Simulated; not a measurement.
A set of 12 reactions (substitution), with CCSD(T)/CBS values in kJ/mol:

| reaction | ΔE |
| --- | --- |
| `[CH3][Ga]1[CH2][S]1` + `[NH2][AlH][Cl]` → `C[NH][AlH][Cl]` + `[CH2]1[S][GaH]1` | 86.7 |
| `C=C(S)Cl` + H₂Te → `C=C(Cl)[TeH]` + H₂S | -11.5 |
| `CO[Si]Br` + `N=CCO` → `COCC=N` + `O[Si]Br` | 10.2 |
| `C=C(S)Cl` + HI → `C=C(S)I` + HCl | -17.0 |
| `CC(C)=[Se]` + `[CH3][Y]([OH])[F]` → `C[O][Y]([CH3])[F]` + `CC=[Se]` | 77.3 |
| `[CH3][K]` + `CB[SiH2]S` → `CB[SiH2]SC` + `[KH]` | 18.4 |
| `F[CH](F)[SnH2][SH]` + `N[SiH3]` → `FC(F)N[SiH3]` + `[SH][SnH3]` | -23.7 |
| `C#[C][GeH]([CH3])[CH3]` + `[SH][GeH]` → `C[S][GeH]` + `C#[C][GeH2][CH3]` | 34.2 |
| `O=CBBr` + `OCC1CO1` → `O=COCC1CO1` + `BBr` | -48.5 |
| `CB(C)N[SiH3]` + `[CH3][Zr]([NH2])([OH])[OH]` → `C[O][Zr]([CH3])([NH2])[OH]` + `CBN[SiH3]` | 93.0 |
| `FC(Br)Br` + HCl → `ClC(Br)Br` + H–F | -9.3 |
| `[CH3][Mg-]1[O]C(C(F)(F)F)=CC(C(F)(F)F)=[O+]1` + `[OH][Al]([F])[Cl]` → `FC(F)(F)C1=CC(C(F)(F)F)=[O+][Al-]([F])([Cl])[O]1` + `[CH3][Mg][OH]` | 26.1 |

Computed with an electronic-structure code on PBE0-D4/def2-TZVP structures; ΔE is electronic, products minus reactants. CCSD(T)/CBS adds triple-zeta CCSD(T) − MP2 to the extrapolated MP2 energy (def2 sets, frozen cores). This one scheme is used for every species. Functionals use def2-TZVPP. B3LYP here is the variant with VWN-RPA as its local correlation; programs differ in this. def2 core potentials past Kr. For Br, Ga, Ge, I, K, Mg, Se, Sn, Te, Y, Zr outer-core shells are correlated without core-valence functions, which leaves a few kJ/mol of doubt a bond. Scalar relativity is left out up to krypton. One conformer a species, not always the lowest.

(1) Give the mean, mean absolute and largest difference (level minus CCSD(T)/CBS, kJ/mol) for: PBE-D4, r2SCAN-D4, B3LYP-D4, ωB97X-V, PBE, r2SCAN, B3LYP, MP2/def2-TZVPP, SCS-MP2/def2-TZVPP, CCSD/def2-TZVPP, CCSD(T)/def2-TZVPP, MP2/def2-QZVPP, HF/CBS(def2), CCSD/CBS(def2). (An estimate is asked.)

The largest T1 diagnostic in the set is 0.017, for `[KH]` (customary mark 0.02).

CCSD(T)/CBS is a level of theory with its own doubt, and the functionals carry their triple-zeta basis error, so these figures describe this set and don't rank the functionals.

Results:

(1) The calculation gave: 
```csv
level,mean,mean absolute,largest
PBE-D4,-0.1,6.2,12.5
r2SCAN-D4,0.2,6.9,19.6
B3LYP-D4,-1.3,6.7,14.7
ωB97X-V,-1.7,8.1,17.3
PBE,1.1,6.5,16.7
r2SCAN,0.6,6.9,20.4
B3LYP,0.7,7.7,22.0
MP2/def2-TZVPP,-0.7,3.2,-5.8
SCS-MP2/def2-TZVPP,-1.9,3.1,-7.0
CCSD/def2-TZVPP,-0.5,5.1,11.2
CCSD(T)/def2-TZVPP,-0.9,4.1,8.3
MP2/def2-QZVPP,-0.2,3.8,-10.1
HF/CBS(def2),-3.4,13.2,28.2
CCSD/CBS(def2),0.4,1.3,2.9
```

Wall-clock times of runs on species here (2 to 19 atoms): PBE-D4/def2-TZVPP single point (46 runs), 0.2 to 17 s each on 2 to 11 threads, plus one NVIDIA H100 GPU for 6 of the runs; B3LYP-D4/def2-TZVPP single point (46 runs), 0.25 to 12 s each on 2 to 11 threads, plus one NVIDIA H100 GPU for 6 of the runs; MP2/def2-QZVPP single point (35 runs), 3.4 to 52 s each on 2 to 11 threads, plus one NVIDIA H100 GPU for 6 of the runs; PBE0-D4/def2-TZVP vibrational analysis (38 runs), 1.2 s to 5 min each on 2 to 4 threads, plus one NVIDIA H100 GPU for 2 of the runs. They ran on various AMD EPYC and Arm Neoverse processors (where recorded). Some hosts and some GPUs were shared, and the program was a development build.
